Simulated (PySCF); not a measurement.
A PySCF script (with the pyscf-properties extension) for the NMR shieldings of SMILES C=C1CO[C@H]([O][GeH3])C[SiH2]1, C₅H₁₂GeO₂Si, on a GFN2-xTB geometry:

```python
import basis_set_exchange as bse
import numpy as np
from pyscf import gto, dft
from pyscf.prop import nmr

atoms = """
C    -2.749265    0.739634   -1.232500
C    -1.761843    0.508488   -0.379766
C    -0.517787    1.358433   -0.382325
O     0.675368    0.603607   -0.343690
C     0.963181   -0.058372    0.871253
O     2.303016   -0.372589    0.827537
Ge    3.122407   -0.201808   -0.734096
C     0.106912   -1.307381    1.055569
Si   -1.734643   -0.870539    0.911732
H    -2.710152    1.536809   -1.960044
H    -3.644907    0.142236   -1.227664
H    -0.448438    1.958498   -1.294056
H    -0.542069    2.038544    0.486032
H     0.784917    0.639672    1.712926
H     3.264437    1.235775   -1.129049
H     2.434401   -1.008019   -1.792039
H     4.437071   -0.796010   -0.342604
H     0.360404   -1.757017    2.014381
H     0.404717   -2.013529    0.277983
H    -2.231935   -0.338657    2.189979
H    -2.524712   -2.020831    0.469970
"""
names = dict.fromkeys(["C", "O", "Ge", "Si", "H"], "pcSseg-1")
basis = {el: gto.basis.parse(bse.get_basis(n, elements=[el], fmt="nwchem")) for el, n in names.items()}
mol = gto.M(atom=atoms, basis=basis, charge=0, verbose=0)
mf = dft.RKS(mol, xc="PBE0")
mf.grids.level = 2
mf.grids.alignment = dft.numint.BLKSIZE   # the property module wants whole blocks of grid points
mf.conv_tol = 1e-9
mf.kernel()

calc = nmr.RKS(mf)   # GIAO
C = mf.mo_coeff
Co = C[:, mf.mo_occ > 0]
resp = mf.gen_response(singlet=True, hermi=2)
def vind(x):   # induced exchange potential for any number of trial vectors
    d = np.einsum("pi,xij,qj->xpq", C, 2 * x.reshape(-1, C.shape[1], Co.shape[1]), Co, optimize=True)
    return np.einsum("xpq,pi,qj->xij", resp(d - d.transpose(0, 2, 1)), C, Co, optimize=True).ravel()
mo1, _ = nmr.rhf.solve_mo1(calc, with_cphf=vind)
sigma = calc.kernel(mo1)
for i, s in enumerate(sigma):   # ppm
    w = np.linalg.eigvalsh((s + s.T) / 2)
    print("%2d %-2s iso %8.1f  s11 %8.1f  s22 %8.1f  s33 %8.1f" % (i, mol.atom_pure_symbol(i), w.mean(), *w))
```

Question: What does it print?

Answer: 
```
 0 C  iso     52.9  s11    -61.3  s22     66.0  s33    154.0
 1 C  iso     38.5  s11    -78.6  s22     13.9  s33    180.0
 2 C  iso    108.2  s11     78.1  s22    102.0  s33    144.7
 3 O  iso    233.9  s11    176.8  s22    246.5  s33    278.5
 4 C  iso     83.7  s11     71.2  s22     73.8  s33    106.3
 5 O  iso    261.9  s11    191.8  s22    263.3  s33    330.5
 6 Ge iso   1446.1  s11   1327.6  s22   1388.6  s33   1622.2
 7 C  iso    165.9  s11    151.7  s22    155.8  s33    190.1
 8 Si iso    404.5  s11    374.9  s22    404.9  s33    433.8
 9 H  iso     25.7  s11     21.9  s22     25.1  s33     30.0
10 H  iso     25.9  s11     22.5  s22     24.6  s33     30.7
11 H  iso     27.2  s11     22.2  s22     27.0  s33     32.3
12 H  iso     27.2  s11     23.1  s22     27.0  s33     31.4
13 H  iso     26.6  s11     23.2  s22     26.8  s33     29.7
14 H  iso     26.9  s11     19.7  s22     23.2  s33     37.7
15 H  iso     26.8  s11     19.6  s22     24.0  s33     36.8
16 H  iso     27.4  s11     20.4  s22     22.6  s33     39.1
17 H  iso     30.4  s11     25.7  s22     28.9  s33     36.6
18 H  iso     30.5  s11     26.3  s22     30.7  s33     34.4
19 H  iso     27.1  s11     24.0  s22     25.2  s33     32.3
20 H  iso     27.3  s11     24.0  s22     25.2  s33     32.7
```

These numbers come from an equivalent density-fitted implementation of the same equations, which agrees with the script to about 0.01 ppm for H and up to a few tenths of a ppm for heavy atoms, so last digits may differ.

Relativistic effects, spin–orbit coupling among them, are left out; they matter for Ge and for the light atoms bonded to it.

Size and cost of the density-fitted run: 244 basis functions, 120 s wall time on 1 thread of an Arm Neoverse N1, shared host; peak memory 1.1 GiB.
